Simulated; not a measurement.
The numbers below are computed, except where a source is named.
Spin polarisation of the 6d2 shell in the dubnium ion Db2+. Start: [Rn] 5f14 6d(up 1, down 1) 7s(up 0.5, down 0.5); electrons of 6d are moved from spin down to spin up, other shells keep equal spins. Code: a radial shooting solver on a logarithmic mesh with Libxc functionals. Model: non-relativistic Kohn-Sham, PBE, spin-polarised, spherical densities, point nucleus.

[
 {"moment (Bohr magnetons)": "0", "E - E(0) (eV)": "0.000", "e(6d up) (eV)": "-20.861", "e(6d down) (eV)": "-20.861", "7s down minus up (eV)": "0.000", "6p down minus up (eV)": "0.000", "5f down minus up (eV)": "0.000"},
 {"moment (Bohr magnetons)": "0.5", "E - E(0) (eV)": "-0.041", "e(6d up) (eV)": "-21.020", "e(6d down) (eV)": "-20.693", "7s down minus up (eV)": "0.189", "6p down minus up (eV)": "0.277", "5f down minus up (eV)": "0.052"},
 {"moment (Bohr magnetons)": "1", "E - E(0) (eV)": "-0.163", "e(6d up) (eV)": "-21.170", "e(6d down) (eV)": "-20.516", "7s down minus up (eV)": "0.378", "6p down minus up (eV)": "0.555", "5f down minus up (eV)": "0.104"},
 {"moment (Bohr magnetons)": "1.5", "E - E(0) (eV)": "-0.368", "e(6d up) (eV)": "-21.310", "e(6d down) (eV)": "-20.331", "7s down minus up (eV)": "0.567", "6p down minus up (eV)": "0.834", "5f down minus up (eV)": "0.156"},
 {"moment (Bohr magnetons)": "2", "E - E(0) (eV)": "-0.653", "e(6d up) (eV)": "-21.442", "e(6d down) (eV)": "-20.138", "7s down minus up (eV)": "0.755", "6p down minus up (eV)": "1.113", "5f down minus up (eV)": "0.208"}
]

At moment 2 the spin-polarisation energy is -0.653 eV and the 6d exchange splitting 1.304 eV, that is 0.652 eV per Bohr magneton; E = -I m^2/4 would give I = 0.653 eV.

Run times: 5 timed runs behind this took 0.3 to 0.32 s of wall time each (median 0.31 s), on one thread (processor not recorded).
